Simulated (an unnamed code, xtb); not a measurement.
**CH3BF3Ge+: which of two isomers lies lower**

Structure X is `FB[CH2][Ge+]([F])[F]`, a singlet and structure Y is `[CH3][Ge+]([F])[B](F)F`, a singlet. Both are isolated ions in the gas phase, relaxed with B3LYP-D3(BJ)/def2-SVP; the shapes shown needn't be the lowest conformers.

X (Å):

```yaml
atoms:
  - { symbol: C, position_ang: [-0.2711, -1.0736, 0.0046] }
  - { symbol: B, position_ang: [-0.7829, -1.2491, 1.4990] }
  - { symbol: F, position_ang: [0.2345, -1.6046, 2.3139] }
  - { symbol: F, position_ang: [2.2520, -3.0592, 0.2432] }
  - { symbol: F, position_ang: [2.7867, -0.3863, 0.7411] }
  - { symbol: Ge, position_ang: [1.5934, -1.5030, 0.3066] }
  - { symbol: H, position_ang: [-1.8892, -1.1062, 1.9219] }
  - { symbol: H, position_ang: [-0.7084, -1.7857, -0.7173] }
  - { symbol: H, position_ang: [-0.3606, -0.0478, -0.3942] }
```

Y (Å):

```yaml
atoms:
  - { symbol: C, position_ang: [-0.2766, 0.6697, 2.7963] }
  - { symbol: B, position_ang: [2.9760, -0.6396, 1.3002] }
  - { symbol: F, position_ang: [2.1275, 2.2966, 2.0659] }
  - { symbol: F, position_ang: [3.8357, -1.1244, 2.1324] }
  - { symbol: F, position_ang: [2.9169, -0.8851, 0.0339] }
  - { symbol: Ge, position_ang: [1.5088, 0.7001, 2.0956] }
  - { symbol: H, position_ang: [-0.4194, 1.5566, 3.4328] }
  - { symbol: H, position_ang: [-0.9661, 0.7195, 1.9327] }
  - { symbol: H, position_ang: [-0.4553, -0.2667, 3.3472] }
```

Q: Estimate E(Y) − E(X) at the level CCSD(T)/def2-SVP + ΔMP2/def2-TZVPP.

A: Calculated at CCSD(T)/def2-SVP + ΔMP2/def2-TZVPP: E(Y) − E(X) = −24.6 kcal/mol, so structure Y lies lower.

How the difference moves with the method:

```json
{"level": "B3LYP-D3(BJ)/def2-SVP", "geometry": "B3LYP-D3(BJ)/def2-SVP", "E(Y) − E(X) (kcal/mol)": "−30.0", "departure from the last row (kcal/mol)": "−5.4", "job, with rough time for the two": "optimisation, 2.5 min"}
{"level": "HF/def2-SVP", "geometry": "B3LYP-D3(BJ)/def2-SVP", "E(Y) − E(X) (kcal/mol)": "−28.7", "departure from the last row (kcal/mol)": "−4.1", "job, with rough time for the two": "part of the CCSD(T) run"}
{"level": "MP2/def2-SVP", "geometry": "B3LYP-D3(BJ)/def2-SVP", "E(Y) − E(X) (kcal/mol)": "−24.9", "departure from the last row (kcal/mol)": "−0.3", "job, with rough time for the two": "part of the CCSD(T) run"}
{"level": "CCSD(T)/def2-SVP", "geometry": "B3LYP-D3(BJ)/def2-SVP", "E(Y) − E(X) (kcal/mol)": "−26.0", "departure from the last row (kcal/mol)": "−1.4", "job, with rough time for the two": "single point"}
{"level": "CCSD(T)/def2-SVP + ΔMP2/def2-TZVPP", "geometry": "B3LYP-D3(BJ)/def2-SVP", "E(Y) − E(X) (kcal/mol)": "−24.6", "departure from the last row (kcal/mol)": "", "job, with rough time for the two": "single point, 34 s"}
```

As drawn, Y has 1 B–Ge, 1 B–F, 1 C–H in place of 1 C–B, 1 F–Ge, 1 B–H.

The levels shown agree on the order. The largest departure from CCSD(T)/def2-SVP + ΔMP2/def2-TZVPP is that of B3LYP-D3(BJ)/def2-SVP, 5.4 kcal/mol. Levels run at GFN2-xTB geometries aren't shown. The last row adds to CCSD(T) the change of the MP2 difference between the two basis sets, here +1.4 kcal/mol.

With harmonic frequencies from B3LYP-D3(BJ)/def2-SVP (ideal gas, rigid rotor, one conformer each, 298.15 K, 1 atm): on the last row, ΔE + ΔZPE = −23.7 kcal/mol. A mode under 50 cm⁻¹ makes harmonic enthalpies and free energies unreliable, so none is given.

The correlated steps freeze 14 core orbitals; the filled d shell of Ge is correlated, in a basis made for valence electrons. Run with the unnamed code; the last row on 2 threads of Intel(R) Xeon(R) 6975P-C (Granite Rapids) on a shared host.

Cost: 14 timed runs behind this (inputs of 9 atoms), on 2 threads of Intel Xeon 6975P-C (Granite Rapids). The machines were shared with other jobs. The unnamed code was a development build.
